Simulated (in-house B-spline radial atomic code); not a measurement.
Ionisation energies along the 101-electron series, configuration 1s2 2s2 2p6 3s2 3p6 3d10 4s2 4p6 4d10 4f14 5s2 5p6 5d10 5f14 6s2 6p6 6d3/2(1), as differences of self-consistent energies. Dirac energy differences include first-order Breit, QED and recoil terms. NIST's values go from ground level to ground level; the uncertainty of those that are theory runs from under 0.1 % in few-electron ions to several per cent in heavy many-electron ones. Computed with an all-electron radial atomic-structure program (B-spline basis): Dirac-Hartree-Fock, jj configuration that fills j = l - 1/2 first, finite nuclei.

For ions that NIST doesn't list, the configuration is carried over from the isoelectronic series.

```tsv
ion	configuration after	ionisation energy (eV)	IE/(q+1)² (eV)	-ε less Coulomb ΔSCF (eV)	Breit and QED recoil part (eV)	tabulated value (eV)	tabulated kind	computed minus tabulated (eV)
Db4+	[Rn] 5f14	43.6	1.7431	0.31322	-0.0049898	43	tabulated theory	0.6
Sg5+	[Rn] 5f14	58.2	1.6157	0.33415	-0.010946	59.3	semi-empirical	-1.1
Bh6+	[Rn] 5f14	?	?	?	?	?	semi-empirical	?
Hs7+	[Rn] 5f14	90.8	1.4187	0.36178	-0.027086	91.7	semi-empirical	-0.9
Mt8+	[Rn] 5f14	108.7	1.3424	0.37184	-0.037098	109	tabulated theory	-0.3
Ds9+	[Rn] 5f14	127.7	1.277	0.38046	-0.048345	128	tabulated theory	-0.3
Rg10+	[Rn] 5f14	147.7	1.2203	0.38809	-0.060805	-	-	-
Cn11+	[Rn] 5f14	?	?	?	?	-	-	-
Fl13+	[Rn] 5f14	213.3	1.0885	0.40729	-0.10549	-	-	-
Mc14+	[Rn] 5f14	?	?	?	?	-	-	-
Lv15+	[Rn] 5f14	261.8	1.0228	0.41824	-0.14143	-	-	-
Ts16+	[Rn] 5f14	287.4	0.99458	0.42335	-0.16132	-	-	-
Og17+	[Rn] 5f14	313.9	0.96897	0.42826	-0.1825	-	-	-
```

Question: Fill in the row of Bh6+.

Answer: ionisation energy (eV): 73.9; IE/(q+1)² (eV): 1.5087; -ε less Coulomb ΔSCF (eV): 0.34962; Breit and QED recoil part (eV): -0.018349; tabulated value (eV): 74.9; computed minus tabulated (eV): -1.0.

Question: Fill in the row of Cn11+.

Answer: ionisation energy (eV): 168.6; IE/(q+1)² (eV): 1.1708; -ε less Coulomb ΔSCF (eV): 0.39499; Breit and QED recoil part (eV): -0.074481.

Question: Fill in the row of Mc14+.

Answer: ionisation energy (eV): 237.1; IE/(q+1)² (eV): 1.0539; -ε less Coulomb ΔSCF (eV): 0.4129; Breit and QED recoil part (eV): -0.12284.

Question: How far is this level of theory from the measured and semi-empirical values?

Answer: Over those 3 rows the differences run from -1.13 to -0.901 eV (mean absolute value 1 eV). The calculation leaves out correlation and, in open shells, the multiplet splittings that an average leaves out.

Run times: 26 timed runs behind this needed 1.1 to 2.4 s of wall time each (median 1.7 s), on one thread (processor not recorded).
